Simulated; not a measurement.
All-electron atom: Mc in [Rn] 5f14 6d10 7s2 7p3 (a chosen configuration; the ground configuration is not known).

All-electron calculation, scalar-relativistic Kohn-Sham, HCTH/407, spin-polarised, spherical densities, finite nucleus; open shells are filled with parallel spins first (spin-orbit coupling, left out, can overturn this in heavy ions); Fermi nuclear charge, rms radius 6.1 fm (estimated from 0.836 A^(1/3) + 0.57 fm). Program: a radial shooting solver on a logarithmic mesh with Libxc functionals.

Energy parts (hartree):
total: -50447.7069
kinetic: 68432.0140
electron-nucleus: -135918.3383
Hartree: 17779.2867
exchange-correlation: -740.6692

Orbitals (lengths in bohr, moments of r in powers of bohr; r(90%) holds 90 % of the orbital's charge):
orbital,occ.,eigenvalue (hartree),r(90%)
1s up,1,-7599.234,0.0179
1s down,1,-7599.233,0.0179
2s up,1,-1569.325,0.0621
2s down,1,-1569.325,0.0621
2p up,3,-1155.492,0.0662
2p down,3,-1155.491,0.0662
3s up,1,-423.8071,0.152
3s down,1,-423.8066,0.152
3p up,3,-313.8232,0.170
3p down,3,-313.8227,0.170
3d up,5,-250.8214,0.162
3d down,5,-250.8209,0.162
4s up,1,-122.9702,0.312
4s down,1,-122.9696,0.312
4p up,3,-87.40697,0.357
4p down,3,-87.40629,0.357
4d up,5,-63.46520,0.376
4d down,5,-63.46450,0.376
4f up,7,-41.73770,0.367
4f down,7,-41.73703,0.367
5s up,1,-32.95699,0.603
5s down,1,-32.95579,0.603
5p up,3,-21.01574,0.706
5p down,3,-21.01458,0.706
5d up,5,-12.19076,0.806
5d down,5,-12.18919,0.806
6s up,1,-6.52311,1.21
6s down,1,-6.51984,1.21
5f up,7,-4.17314,0.977
5f down,7,-4.17101,0.977
6p up,3,-3.17818,1.52
6p down,3,-3.17690,1.52
6d up,5,-0.81215,2.18
6d down,5,-0.79981,2.13
7s up,1,-0.69670,2.98
7s down,1,-0.65241,3.06
7p up,3,-0.17698,4.71

The highest occupied level is 7p up at -4.816 eV. Spin moment in Bohr magnetons: 3. The electron density at the nucleus is 5.379e+07 e/bohr^3 (large components only). The spin density at the nucleus is -123.0 e/bohr^3 (1s -6.0, 2s 2.5, 3s 1.1, 4s 0.0, 5s 1.4, 6s 8.5, 7s -130.4). The density falls to 0.001 e/bohr^3 at r = 4.84 bohr. Summed over all electrons, <r^2> = 93.22 bohr^2, which gives a Langevin (diamagnetic) susceptibility term of -73.8 x 10^-6 cm^3/mol.

Empty levels of this run are not shown, since the potential may be unsettled where no density lies.

The run behind this took 0.78 s (wall time) on one thread (processor not recorded).
